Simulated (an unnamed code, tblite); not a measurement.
Removing an electron: cis-[Cr(CN)2(en)2]+ (C₆H₁₆CrN₆⁺). Charge 1, multiplicity 4. Geometry: r2SCAN-D4/def2-SVP. The unnamed code, gas phase; energy differences of separate SCF runs; the oxidised species was run as a triplet alone.

```tsv
atom	x (Å)	y (Å)	z (Å)
Cr1	0.113	-0.588	-0.185
C2	-0.691	-1.715	-1.625
N3	-1.281	-2.259	-2.477
C4	1.399	-1.971	0.467
N5	2.226	-2.657	0.933
N6	-1.465	0.822	-0.650
C7	-2.727	0.248	-0.104
C8	-2.450	-0.315	1.277
N9	-1.326	-1.275	1.172
H10	-1.338	1.775	-0.297
H11	-1.554	0.909	-1.667
H12	-3.535	0.996	-0.069
H13	-3.039	-0.558	-0.786
H14	-2.149	0.488	1.972
H15	-3.355	-0.784	1.696
H16	-1.640	-2.159	0.754
H17	-0.948	-1.528	2.089
N18	1.547	0.127	-1.533
C19	2.261	1.296	-0.969
C20	2.476	1.055	0.513
N21	1.161	0.762	1.148
H22	2.184	-0.671	-1.642
H23	1.181	0.313	-2.471
H24	3.222	1.477	-1.478
H25	1.634	2.190	-1.131
H26	3.114	0.169	0.665
H27	2.975	1.917	0.984
H28	0.682	1.640	1.369
H29	1.322	0.296	2.045
```

The xTB rows come from tblite. Single mean-field runs in def2-TZVP are fitted with def2-universal-jkfit.

| level | −HOMO (eV) | vertical IE (eV) | −LUMO (eV) | HOMO–LUMO gap (eV) | remarks |
| --- | --- | --- | --- | --- | --- |
| GFN2-xTB | – | 15.50 | – | – | – |
| r2SCAN-D4/def2-TZVP | 10.08 | 12.67 | 6.54 | 3.54 | spin-contaminated (⟨S²⟩ 2.22) (+2 triplet) |
| BHLYP-D4/def2-TZVP | 13.09 | 13.98 | 4.12 | 8.97 | – |
| CAM-B3LYP-D4/def2-TZVP | 13.04 | 13.51 | 4.47 | 8.56 | spin-contaminated (⟨S²⟩ 2.12) (+2 triplet) |

Problem. Estimate the rows for GFN1-xTB, PBE-D4/def2-TZVP, revPBE-D4/def2-TZVP, PBE0-D4/def2-TZVP.

Solution. 
```json
{"level": "GFN1-xTB", "−HOMO (eV)": "–", "vertical IE (eV)": "17.21", "−LUMO (eV)": "–", "HOMO–LUMO gap (eV)": "–", "remarks": "–"}
{"level": "PBE-D4/def2-TZVP", "−HOMO (eV)": "9.48", "vertical IE (eV)": "12.30", "−LUMO (eV)": "6.99", "HOMO–LUMO gap (eV)": "2.48", "remarks": "spin-contaminated (⟨S²⟩ 2.14) (+2 triplet)"}
{"level": "revPBE-D4/def2-TZVP", "−HOMO (eV)": "9.43", "vertical IE (eV)": "12.32", "−LUMO (eV)": "6.85", "HOMO–LUMO gap (eV)": "2.58", "remarks": "spin-contaminated (⟨S²⟩ 2.15) (+2 triplet)"}
{"level": "PBE0-D4/def2-TZVP", "−HOMO (eV)": "11.58", "vertical IE (eV)": "13.18", "−LUMO (eV)": "5.47", "HOMO–LUMO gap (eV)": "6.10", "remarks": "spin-contaminated (⟨S²⟩ 2.22) (+2 triplet)"}
```

  HOMO and LUMO are the levels of the spin that leaves or enters (xTB has no such levels and no spin-polarisation term). Other spin states of the ions may lie lower, which would lower the ionisation energy or raise the affinity. Raw xTB energy differences between charge states are shifted by several eV; the methods need an empirical correction for them.

Cost: timed runs behind this (inputs of 29 atoms), wall time on AMD EPYC 7R13, plus one NVIDIA H100 GPU. Of these: CAM-B3LYP-D4/def2-TZVP single point in the unnamed code (2 runs), 13 to 18 s each on one NVIDIA H100 GPU, with 2 threads; PBE-D4/def2-TZVP single point in the unnamed code (2 runs), 15 to 16 s each on one NVIDIA H100 GPU, with 2 threads; PBE0-D4/def2-TZVP single point in the unnamed code (2 runs), 11 to 27 s each on one NVIDIA H100 GPU, with 2 threads. The times give a sense of scale, and aren't a controlled comparison. The hosts and some GPUs were shared with other jobs. The unnamed code was a development build.
